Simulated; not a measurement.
All-electron atom: Og in [Rn] 5f14 6d10 7s2 7p6 (a chosen configuration; the ground configuration is not known).

All-electron calculation, scalar-relativistic Kohn-Sham, OLYP, spin-polarised, spherical densities, finite nucleus; Fermi nuclear charge, rms radius 6.14 fm (estimated from 0.836 A^(1/3) + 0.57 fm). Program: a radial shooting solver on a logarithmic mesh with Libxc functionals.

Energy parts (eV):
part                       energy
total                 -1474094.53
kinetic                2056806.91
electron-nucleus      -4022675.32
Hartree                 512773.64
exchange-correlation    -20999.77

Orbitals (lengths in bohr, moments of r in powers of bohr; r(max) is where P^2 peaks; r(90%) holds 90 % of the orbital's charge):
orbital  occ.  eigenvalue (eV)  r(90%)    r(max)      <r^2>       <r>
1s          2        -222658.8  0.0170  0.004489  0.0001153  0.008803
2s          2        -46636.82  0.0591   0.03068   0.001664   0.03707
2p          6        -33551.55  0.0640   0.02960   0.001858   0.03876
3s          2        -12679.69   0.145   0.08998    0.01098   0.09760
3p          6        -9215.328   0.164    0.1006    0.01390    0.1092
3d         10        -7349.235   0.157   0.08391    0.01202    0.1015
4s          2        -3736.335   0.298    0.2000    0.04894    0.2081
4p          6        -2617.984   0.343    0.2290    0.06461    0.2385
4d         10        -1910.002   0.363    0.2323    0.06992    0.2468
4f         14        -1282.923   0.353    0.1947    0.06230    0.2328
5s          2        -1034.667   0.571    0.3960     0.1849    0.4066
5p          6        -656.5683   0.675    0.4616     0.2560    0.4778
5d         10        -392.8256   0.767    0.5059     0.3233    0.5348
6s          2        -222.4717    1.12    0.7662     0.7146    0.8017
5f         14        -155.8190   0.907    0.5449     0.4289    0.6102
6p          6        -112.3778    1.41    0.9340      1.112    0.9986
6d         10         -36.2740    1.88     1.145      1.900     1.296
7s          2         -27.7731    2.54     1.612      3.565     1.786
7p          6          -6.9291    3.97     2.255      8.234     2.684

The highest occupied level is 7p at -6.929 eV. The density falls to 0.001 e/bohr^3 at r = 4.76 bohr. Summed over all electrons, <r^2> = 97.08 bohr^2, which gives a Langevin (diamagnetic) susceptibility term of -76.9 x 10^-6 cm^3/mol.

Timing: the calculation behind this took 0.42 s (wall time) on one thread (processor not recorded).
